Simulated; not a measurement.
The numbers below are computed, except where a source is named.
All-electron atom: Mt in [Rn] 5f14 6d7 7s2 (a chosen configuration; the ground configuration is not known).

Level of theory: non-relativistic Kohn-Sham, r2SCAN, spin-unpolarised, spherical densities, point nucleus; meta-GGA in the generalised Kohn-Sham scheme; relativity is left out, which matters for an element this heavy (a radial shooting solver on a logarithmic mesh with Libxc functionals).

Energy parts (eV):
| part | energy |
|---|---|
| total | -1044644.16 |
| kinetic | 1044468.17 |
| electron-nucleus | -2477075.38 |
| Hartree | 403622.07 |
| exchange-correlation | -15659.02 |

Orbitals (lengths in bohr, moments of r in powers of bohr; <r^-3> diverges for s and p1/2; r(max) is where P^2 peaks):
| orbital | occ. | eigenvalue (eV) | <r^-3> | <r^4> | r(max) |
|---|---|---|---|---|---|
| 1s | 2 | -142978.2 | - | 1.655e-07 | 0.009207 |
| 2s | 2 | -25708.93 | - | 0.00002520 | 0.04957 |
| 2p | 6 | -25005.35 | 47750 | 0.00001548 | 0.03830 |
| 3s | 2 | -6871.740 | - | 0.0007687 | 0.1325 |
| 3p | 6 | -6515.312 | 11220 | 0.0006560 | 0.1238 |
| 3d | 10 | -5849.661 | 2076 | 0.0004046 | 0.09590 |
| 4s | 2 | -1910.396 | - | 0.01308 | 0.2826 |
| 4p | 6 | -1735.458 | 3157 | 0.01300 | 0.2782 |
| 4d | 10 | -1407.259 | 548.0 | 0.01243 | 0.2643 |
| 4f | 14 | -946.7598 | 153.6 | 0.01023 | 0.2177 |
| 5s | 2 | -455.4381 | - | 0.1925 | 0.5572 |
| 5p | 6 | -379.6376 | 856.8 | 0.2184 | 0.5667 |
| 5d | 10 | -242.5742 | 132.3 | 0.2960 | 0.5873 |
| 5f | 14 | -70.1014 | 26.94 | 0.6842 | 0.6338 |
| 6s | 2 | -69.4203 | - | 4.260 | 1.145 |
| 6p | 6 | -45.5886 | 151.0 | 6.401 | 1.225 |
| 6d | 7 | -9.6139 | 13.61 | 29.43 | 1.493 |
| 7s | 2 | -4.7871 | - | 334.7 | 3.008 |
| 7p | 0 | -1.2009 | 9.029 | 866.9 | 3.752 |

The highest occupied level is 7s at -4.787 eV. Summed over all electrons, <r^2> = 92.82 bohr^2, which gives a Langevin (diamagnetic) susceptibility term of -73.5 x 10^-6 cm^3/mol. The density falls to 0.001 e/bohr^3 at r = 4.93 bohr. Virial ratio -V/T = 2.00017. The electron density at the nucleus is 9.399e+05 e/bohr^3.

Timing: the calculation behind this needed 0.13 s of wall time on one thread (processor not recorded).
